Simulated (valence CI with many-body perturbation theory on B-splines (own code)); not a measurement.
## Level structure of Ts⁷⁸⁺

Calculated by configuration interaction combined with many-body perturbation theory (CI+MBPT): three valence electrons over a frozen Dirac-Fock core [Kr], a basis of 9 s, 9 p, 10 d, 8 f, 5 g, 3 h, 1 i functions for each j, with the one-electron correlation potential Σ1, the two-electron term Σ2, the three-electron term Σ3, Breit, model QED; selected CI, second order for the rest (own B-spline code, finite nucleus).

No measured spectrum was set against this ion. As an estimate, large intervals hold to a few tenths of a per cent, small ones and those within an open d or f shell to about a per cent. Only levels of the ground parity were solved; by the run's estimate the other parity begins above the list, which can be wrong where configurations are misplaced. The start configuration was taken from a lighter ion of the sequence.

Levels 1 to 7 of 7, with energies above the lowest level, (4d3/2^3) J=3/2. "Leading %" is the weight of the configuration and term that name the level; weights of strongly mixed levels are sums over their largest components and can fall short. In the jj column 3d3/2^4 stands for four electrons in 3d with j = 3/2. Lifetimes count E1, E2, E3, M1 and M2 decay at the calculated energies, and are blank where another channel may lead or the interval is too uncertain; long ones can be off by a factor of two.

```json
{"No.": "1", "Configuration": "4d³", "Term": "²D", "J": "3/2", "E (cm⁻¹)": "0", "Leading %": "44", "Lifetime": "", "g": "0.766", "Leading jj": "4d3/2^3 (100 %)"}
{"No.": "2", "Configuration": "4d³", "Term": "⁴F", "J": "5/2", "E (cm⁻¹)": "1552500", "Leading %": "76", "Lifetime": "13.1 ns", "g": "1.058", "Leading jj": "4d3/2^2 4d5/2 (100 %)"}
{"No.": "3", "Configuration": "4d³", "Term": "⁴P", "J": "3/2", "E (cm⁻¹)": "1583800", "Leading %": "38", "Lifetime": "17.0 ns", "g": "1.139", "Leading jj": "4d3/2^2 4d5/2 (100 %)"}
{"No.": "4", "Configuration": "4d³", "Term": "²H", "J": "9/2", "E (cm⁻¹)": "1611800", "Leading %": "51", "Lifetime": "", "g": "1.012", "Leading jj": "4d3/2^2 4d5/2 (100 %)"}
{"No.": "5", "Configuration": "4d³", "Term": "²G", "J": "7/2", "E (cm⁻¹)": "1617900", "Leading %": "51", "Lifetime": "5.16 μs", "g": "1.021", "Leading jj": "4d3/2^2 4d5/2 (100 %)"}
{"No.": "6", "Configuration": "4d³", "Term": "⁴P", "J": "1/2", "E (cm⁻¹)": "1618100", "Leading %": "55", "Lifetime": "46.0 ns", "g": "1.746", "Leading jj": "4d3/2^2 4d5/2 (100 %)"}
{"No.": "7", "Configuration": "4d³", "Term": "²D", "J": "5/2", "E (cm⁻¹)": "1767300", "Leading %": "55", "Lifetime": "244 ns", "g": "1.182", "Leading jj": "4d3/2^2 4d5/2 (100 %)"}
```

The ionisation energy to 4d² ³F2 of the next ion comes out as 6446.1 eV. All 7 levels together are meant to be complete up to 1838000 cm⁻¹.

The calculation behind this needed 46 s (wall time) on one thread of Arm Neoverse V1. The host was shared with other jobs.
